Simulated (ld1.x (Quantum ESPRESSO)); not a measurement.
**gold (Au): PAW pseudisation with LDA (PZ), scalar-relativistic reference atom.**

```json
{
  "Element": "gold (Au)",
  "Generator": "ld1.x (Quantum ESPRESSO) 7.5",
  "Type": "PAW",
  "Functional": "LDA (PZ)",
  "Relativity": "scalar-relativistic",
  "Frozen core": "[Kr] 4d10 4f14",
  "Valence charge": "19",
  "Reference configuration": "5s2 5p6 5d10 6s1 6p0",
  "Partial waves": "5s (bound): rcut 1.35, rcutus 1.50 bohr; 6s (bound): rcut 1.35, rcutus 1.50 bohr; 5p (bound): rcut 1.90, rcutus 2.20 bohr; 6p (bound, empty): rcut 1.90, rcutus 2.20 bohr; 5d (bound): rcut 1.85, rcutus 2.20 bohr; 5d channel at 0.05 Ry: rcut 1.85, rcutus 2.20 bohr",
  "Local potential": "all-electron potential smoothed inside 2.10 bohr (lloc = -1)",
  "Core correction": "Bessel-smoothed model core inside 1.25 bohr",
  "Augmentation charge": "PSQ, radius 1.25 bohr"
}
```

All-electron outer shells of the reference configuration (LDA (PZ), scalar-relativistic, ld1.x):

```json
{"shell": "4d", "level (eV)": "-325.88", "outermost node (bohr)": "0.20", "outermost maximum (bohr)": "0.41"}
{"shell": "5s", "level (eV)": "-108.78", "outermost node (bohr)": "0.48", "outermost maximum (bohr)": "0.84"}
{"shell": "4f", "level (eV)": "-81.59", "outermost node (bohr)": "–", "outermost maximum (bohr)": "0.37"}
{"shell": "5p", "level (eV)": "-60.06", "outermost node (bohr)": "0.52", "outermost maximum (bohr)": "0.96"}
{"shell": "5d", "level (eV)": "-7.12", "outermost node (bohr)": "0.56", "outermost maximum (bohr)": "1.21"}
{"shell": "6s", "level (eV)": "-6.09", "outermost node (bohr)": "1.11", "outermost maximum (bohr)": "2.32"}
{"shell": "6p", "level (eV)": "-0.89", "outermost node (bohr)": "1.32", "outermost maximum (bohr)": "3.51"}
```

(1) Is a potential produced?

Answers

(1) No. ld1.x (Quantum ESPRESSO) 7.5 stopped with "new_paw_hamiltonian: negative rho": the spherical valence density built from the smooth waves and the augmentation charge turned negative at some radius.

Timing: the calculation behind this lasted 0.27 s of wall time on one thread (processor not recorded).
